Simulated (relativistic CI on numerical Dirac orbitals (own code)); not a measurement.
Radial Dirac CI calculation of K¹⁶⁺.

Command:

```sh
python run_levels.py task.json out
```

Input:

```
atom K  Z=19  charge=16  electrons=3
nucleus A=39  rms_radius_fm=3.7784
hamiltonian dirac-coulomb  breit=off  qed=on  c_scale=0.8
orbitals kli  potential=per-configuration
slater_scale 1
correlation none
mixing on
grid step=0.0125 r_max=6.2
scf mixing=0.4 start=green max_iterations=150 tolerance=2e-08 node_fill=0.05
configurations
  [He] 2s
  [He] 2p
end
```

Output:

```
SCF 1: [He] 2s
 iter      energy (Ha)   residual   last orbital (Ha)
    1      -389.641078   1.08e+00    -42.57554
    2      -389.873339   6.44e-01    -40.73244
    3      -390.003725   6.73e-03    -38.14722
    4      -390.003696   1.08e-03    -38.12764
    5      -390.003701   5.63e-06    -38.12495
    6      -390.003701   6.20e-07    -38.12496
    7      -390.003701   5.58e-09    -38.12496
SCF 2: [He] 2p
 iter      energy (Ha)   residual   last orbital (Ha)
    1      -388.085638   1.13e+00    -42.22567
    2      -388.400713   6.72e-01    -39.89558
    3      -388.575378   9.69e-03    -36.66429
    4      -388.575530   1.67e-03    -36.64290
    5      -388.575528   1.43e-05    -36.63829
    6      -388.575528   1.14e-06    -36.63829
    7      -388.575528   3.58e-08    -36.63829
    8      -388.575528   7.00e-11    -36.63829
orbital energies (Ha): 1s -164.0110  2s -38.1250
configuration averages (Ha): Dirac-Coulomb, Breit, QED
  2s                            -390.003701    0.000000    0.108406
  2p                            -388.575528    0.000000    0.102108
levels: no., configuration, term, J, E (cm-1), weight
   1 2s                     2S   1/2              0.0  1.00
   2 2p                     2P*  1/2         276269.0  1.00
   3 2p                     2P*  3/2         329957.1  1.00
lowest total energy -389.895295 Ha
end: converged
```

Against the reference input this run has: speed of light × 0.8, Breit term off, nuclear radius 3.7784 fm. The reference run ends at -388.732332 Ha with Breit and QED terms. With a changed speed of light or nuclear radius the levels are not those of the real ion, and the QED model is not rescaled.
